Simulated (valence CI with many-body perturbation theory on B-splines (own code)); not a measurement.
The numbers below are computed, except where a source is named.
**Md LXIII: what each term of the Hamiltonian does**

Level of theory: valence CI with perturbative core correlation (CI+MBPT): three valence electrons over a frozen Dirac-Fock core [Kr], radial functions for each j: 9 s, 9 p, 10 d, 8 f, 5 g, 3 h, 1 i, with the one-electron correlation potential Σ1, the two-electron term Σ2, the three-electron term Σ3, Breit, model QED; selected CI, second order for the rest (own B-spline code, finite nucleus).

No measured spectrum was set against this ion. As an estimate, large intervals hold to a few tenths of a per cent, small ones and those within an open d or f shell to about a per cent. The list stops below the first excitations out of the core. Only levels of the ground parity were solved; by the run's estimate the other parity begins above the list, which can be wrong where configurations are misplaced.

Each rung adds one term. CI alone is the Dirac-Coulomb CI over the frozen core; QED comes last and gives the full result, which names the levels. Energies are above (4d3/2^3) J=3/2 on the same rung, in eV.

Levels are named by their leading jj configuration (3d3/2^4 stands for four electrons in 3d with j = 3/2), which in mixed levels can hold well under half, so a name can repeat and another be missing. Letters in brackets count levels of one name in rising energy.

```csv
Level,CI alone,Σ1,Σ2,Σ3,Breit,QED,Full
(4d3/2^2 4d5/2) J=5/2 [a],90.75,+0.225,+0.154,+0.008,-1.551,+0.216,89.80
(4d3/2^2 4d5/2) J=3/2,93.94,+0.225,+0.058,+0.064,-1.459,+0.215,93.04
(4d3/2^2 4d5/2) J=9/2,97.86,+0.228,-0.243,+0.001,-1.991,+0.216,96.07
(4d3/2^2 4d5/2) J=7/2,98.00,+0.228,-0.145,-0.030,-1.842,+0.216,96.43
(4d3/2^2 4d5/2) J=1/2,97.51,+0.225,-0.005,+0.064,-1.519,+0.215,96.49
(4d3/2^2 4d5/2) J=5/2 [b],112.57,+0.228,-0.245,-0.056,-1.498,+0.217,111.21
(4d3/2 4d5/2^2) J=7/2 [a],186.79,+0.449,+0.286,+0.009,-3.143,+0.431,184.82
(4d3/2 4d5/2^2) J=9/2,190.60,+0.451,+0.092,+0.014,-3.403,+0.432,188.18
(4d3/2 4d5/2^2) J=3/2 [a],192.41,+0.449,+0.343,-0.020,-2.920,+0.432,190.69
(4d3/2 4d5/2^2) J=1/2,194.41,+0.450,+0.249,+0.045,-2.986,+0.432,192.60
(4d3/2 4d5/2^2) J=5/2 [a],194.76,+0.449,+0.072,-0.049,-3.005,+0.431,192.65
(4d3/2 4d5/2^2) J=11/2,196.83,+0.453,-0.219,-0.005,-3.644,+0.432,193.85
(4d3/2 4d5/2^2) J=7/2 [b],201.44,+0.452,-0.160,-0.045,-3.274,+0.431,198.85
(4d3/2 4d5/2^2) J=5/2 [b],201.54,+0.453,-0.058,-0.071,-3.118,+0.433,199.18
(4d3/2 4d5/2^2) J=3/2 [b],213.36,+0.451,+0.207,-0.102,-2.865,+0.433,211.48
```

The middle columns are the shifts that each term adds.

**Question.** How does the ionisation energy move along the ladder, and which term matters most?

**Answer.** CI alone 4194.6, + Σ1 4197.8, + Σ2 4199.9, + Σ3 4199.9, + Breit 4195.5, + QED 4195.8 eV. The largest step is Breit, -4.3 eV. NIST lists 4194 ± 15 eV (theoretical).

The run behind this took 52 s (wall time) on one thread of Arm Neoverse V2. The host was shared, so the time is rough.
